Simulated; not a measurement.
Bonds to the group Y in Y-Sn(N(CH3)2)3. Gas-phase values, no solvent. Each species was relaxed from one start; no search for lower structures was made at this level. In the def2 sets, heavy atoms carry core potentials. Strings in code marks are SMILES.

The adiabatic ionisation energy (no zero-point term) from two functionals at the same geometries (PBE0-D3(BJ)/def2-SVP), both: PBE-D3(BJ)/def2-SVP and PBE0-D3(BJ)/def2-SVP.

```json
[
 {"species": "Y = isopropyl (`C[N]([Sn]([CH](C)C)([N](C)C)[N](C)C)C`)", "PBE-D3(BJ)/def2-SVP (eV)": "6.46", "PBE0-D3(BJ)/def2-SVP (eV)": "6.68"},
 {"species": "Y = n-butyl (`[Sn]([N](C)C)([CH2]CCC)([N](C)C)[N](C)C`)", "PBE-D3(BJ)/def2-SVP (eV)": "6.44", "PBE0-D3(BJ)/def2-SVP (eV)": "6.64"},
 {"species": "Y = vinyl (`C=[CH][Sn]([N](C)C)([N](C)C)[N](C)C`)", "PBE-D3(BJ)/def2-SVP (eV)": "6.36", "PBE0-D3(BJ)/def2-SVP (eV)": "6.70"},
 {"species": "Y = but-3-enyl (`[N](C)(C)[Sn]([N](C)C)([N](C)C)[CH2]CC=C`)", "PBE-D3(BJ)/def2-SVP (eV)": "6.48", "PBE0-D3(BJ)/def2-SVP (eV)": "6.69"}
]
```

Over these rows, drawn at random from the members with no instability flagged (it was tested for open shells, ions and some series alone), PBE minus PBE0-D3(BJ): mean -0.24 eV, from -0.34 eV to -0.20 eV.
